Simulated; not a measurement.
Two structures of C2H7BClN, closed shell, reached by relaxing down either side of one saddle point (PBE0-D4/def2-TZVP). Energies are electronic, without zero-point energy. Program: an electronic-structure code. Basis: def2-TZVPP and def2-QZVPP. Cores are frozen in the correlated methods. Extrapolation: Hartree–Fock as exp(−7.88 √X), correlation as X^−2.97. First:

B1  (0.896, -0.304, -1.223)
Cl2  (1.501, -1.939, -1.542)
N3  (0.092, -0.020, -0.130)
C4  (-0.347, -0.975, 0.860)
C5  (-0.390, 1.321, 0.111)
H6  (-0.026, 1.994, -0.664)
H7  (1.204, 0.558, -1.986)
H8  (0.003, -0.683, 1.856)
H9  (-1.441, -1.020, 0.889)
H10  (0.039, -1.965, 0.629)
H11  (-0.045, 1.688, 1.085)
H12  (-1.485, 1.345, 0.113)
(Å)

Second:

B1  (0.363, -0.339, -0.964)
Cl2  (2.482, 2.483, -1.795)
N3  (-0.394, -0.567, 0.110)
C4  (-1.295, -1.259, 0.967)
C5  (0.298, 0.717, 0.210)
H6  (1.669, 1.648, -1.225)
H7  (0.732, -0.747, -2.011)
H8  (-0.828, -1.460, 1.936)
H9  (-2.197, -0.664, 1.141)
H10  (-1.581, -2.208, 0.510)
H11  (1.080, 0.786, 0.969)
H12  (-0.329, 1.609, 0.152)
(Å)

(1) Which bonds change from the first to the second?

(2) Give the saddle point's structure and its height above each. (An estimate is asked for; the value comes from the calculation.)

No T1 diagnostic of these runs exceeds 0.013.

Answers

(1) C₂H₇BClN ([CH3][N]([CH3])[BH][Cl]) → C₂H₆BN ([CH3][N]1[BH][CH2]1) + HCl; bonds formed: B1–C5, Cl2–H6; bonds broken: B1–Cl2, C5–H6.

(2) Computed: 363.4 kJ/mol above the first and 82.4 kJ/mol above the second (CCSD(T) at an estimated basis limit (MP2 extrapolated from triple and quadruple zeta, plus CCSD(T) − MP2 in triple zeta)).
B1  (0.278, 0.014, -1.196)
Cl2  (2.597, 0.611, -0.989)
N3  (-0.364, -0.317, -0.059)
C4  (-0.778, -1.235, 0.948)
C5  (-0.115, 1.107, 0.019)
H6  (1.177, 1.200, -0.699)
H7  (0.305, -0.118, -2.367)
H8  (-0.087, -1.226, 1.798)
H9  (-1.779, -0.986, 1.313)
H10  (-0.801, -2.241, 0.528)
H11  (0.528, 1.418, 0.848)
H12  (-0.962, 1.772, -0.144)
(Å)

Labels in which every atom is bracketed show which atoms are joined, not bond orders.

For scale, one of the runs: CCSD(T)/def2-TZVPP, 264 basis functions, launched by `dft run in.yaml --threads 8 --pin off --events-out ev --progress --plain --max-ram 19148MiB`. The run took 71 s on 8 CPU threads of an Arm Neoverse V2 (shared host), with 6.6 GiB of host memory at its peak.
